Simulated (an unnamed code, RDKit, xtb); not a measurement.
System: CHCl, charge 0, multiplicity 1. SMILES: [CH]Cl

Atoms: C1, Cl2, H3. Bonds: C1-Cl2, C1-H3.

Optimised bond lengths (Å) and angles (degrees) at several levels: UFF with RDKit; GFN1-xTB with xtb; HF/def2-TZVP with the unnamed code; r2SCAN/def2-TZVP with the unnamed code; B3LYP-D3(BJ)/def2-TZVP with the unnamed code.

```tsv
coordinate	UFF	GFN1-xTB	HF/def2-TZVP	r2SCAN/def2-TZVP	B3LYP-D3(BJ)/def2-TZVP
C1-Cl2	1.778	1.641	1.691	(withheld)	1.697
C1-H3	1.109	1.103	1.092	(withheld)	1.109
Cl2-C1-H3	109.5	109.2	103.8	(withheld)	102.3
```

Problem. What belongs in the gaps?

Solution. 
- C1-Cl2, r2SCAN/def2-TZVP: 1.692
- C1-H3, r2SCAN/def2-TZVP: 1.114
- Cl2-C1-H3, r2SCAN/def2-TZVP: 101.9
